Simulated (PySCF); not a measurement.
Several orderings of computed values.

All species are isolated and taken at one optimised geometry, non-relativistic unless stated; the electronic structure was computed with PySCF and density fitting.

Dipoles, sizes and rotational constants follow the conformer. The torsions of the flexible species, by atom-mapped SMILES:
- `[CH2:1]=[CH:2][CH2:3][NH:4]`: C1–C2–C3–N4 -138°, H–N4–C3–C2 -12°
- `[CH3:1][CH2:2][P@H+:3]([CH2:4][C:5]#[N:6])[CH:7]1[CH2:8][CH2:9]1`: C1–C2–P3–C4 -175°, C2–P3–C4–C5 58°, C2–P3–C7–C8 -158°
- `[CH2:1]=[CH:2]/[CH:3]=[C:4](/[CH:5]=[CH2:6])[CH2:7][F:8]`: C1–C2–C3–C4 -178°, C3–C4–C5–C6 176°, C3–C4–C7–F8 -114°
- `[CH3:1][C:2](=[O:3])[NH:4][CH:5]1[CH2:6][SiH2:7][CH2:8]1`: C1–C2–N4–C5 180°, C2–N4–C5–C6 -122°
- `[CH:1]#[C:2][C:3](=[CH2:4])[CH2:5]/[C:6]([C:7]#[C:8][CH3:9])=[CH:10]/[F:11]`: C2–C3–C5–C6 73°, C3–C5–C6–C7 76°
- `[CH2:1]=[CH:2][CH2:3][NH:4][C:5](=[O:6])[SiH2:7][CH3:8]`: C1–C2–C3–N4 127°, C2–C3–N4–C5 120°, C3–N4–C5–O6 3°, N4–C5–Si7–C8 -112°
- `[CH3:1][NH:2][P+:3]1([CH3:4])[CH:5]=[CH:6][CH2:7][CH:8]=[CH:9]1`: C1–N2–P3–C4 -55°
- `[CH3:1][C@H:2]([F:3])[SiH2:4][O:5][SiH2:6][O:7][SiH3:8]`: C1–C2–Si4–O5 52°, C2–Si4–O5–Si6 46°, Si4–O5–Si6–O7 -43°
- `[CH3:1][Si@@H:2]([OH:3])[Si@:4]([CH3:5])([F:6])[O:7][SiH3:8]`: C1–Si2–Si4–C5 -142°, Si2–Si4–O7–Si8 61°, H–O3–Si2–C1 57°

The conformers of `N#CCC[PH+]1CCOCC1` and `CCO[Si@H](O)[SiH2][SiH2]F` aren't listed.

**Question.** Rank by smallest rotational constant, lowest first (GFN2-xTB).
A. `C#CC(=C)C/C(C#CC)=C/F`
B. `C=CC[NH]` [radical]
C. `CC(=O)NC1C[SiH2]C1`
D. `CC[P@H+](CC#N)C1CC1`
E. `C=C/C(CF)=C/C=C`

**Answer.** A (0.556 GHz), D (0.681 GHz), C (0.765 GHz), E (0.919 GHz), B (4.161 GHz).

**Question.** Rank by dipole moment, highest first (PBE0/pcSseg-1 at GFN2-xTB geometries).
A. `CC(=O)NC1C[SiH2]C1`
B. `C=CCNC(=O)[SiH2]C`
C. `C#CC(=C)C/C(C#CC)=C/F`
D. `C=C/C=C(/C=C)CF`

**Answer.** A (3.73 D), B (3.19 D), D (1.89 D), C (1.42 D).

**Question.** Give the two extremes of that set in atomic units.

**Answer.** `C#CC(=C)C/C(C#CC)=C/F`: 0.56 au; `CC(=O)NC1C[SiH2]C1`: 1.47 au.

**Question.** Rank by HOMO energy, highest first (PBE0/pcSseg-1 at GFN2-xTB geometries).
A. `CN[P+]1(C)C=CCC=C1`
B. `[SiH2](O[SiH3])O[SiH2][C@@H](F)C`
C. `N#CCC[PH+]1CCOCC1`
D. `O[Si@@H]([Si@@](O[SiH3])(F)C)C`
E. `CC(=O)NC1C[SiH2]C1`

**Answer.** E (-7.18 eV), D (-7.53 eV), B (-8.06 eV), A (-11.70 eV), C (-12.02 eV).

**Question.** Rank by HOMO–LUMO gap, lowest first (PBE0/pcSseg-1 at GFN2-xTB geometries).
A. `CC[P@H+](CC#N)C1CC1`
B. `C[C@H](F)[SiH2]O[SiH2]O[SiH3]`
C. `CC(=O)NC1C[SiH2]C1`
D. `FC1=CC2=CC=CC=C2CC1`
E. `CCO[Si@H](O)[SiH2][SiH2]F`
F. `N#CCC[PH+]1CCOCC1`

**Answer.** D (5.45 eV), E (6.83 eV), C (7.41 eV), F (7.76 eV), B (8.43 eV), A (9.05 eV).

**Question.** Give the two extremes of that set in kcal/mol.

**Answer.** `FC1=Cc2ccccc2CC1`: 126 kcal/mol; `CC[P@H+](CC#N)C1CC1`: 209 kcal/mol.

Timing: 12 timed runs behind this (inputs of 10 to 23 atoms) needed 14 to 70 s of wall time each (median 50 s), on one thread of various Arm Neoverse and Intel Xeon processors (where recorded). Some hosts were shared with other jobs.
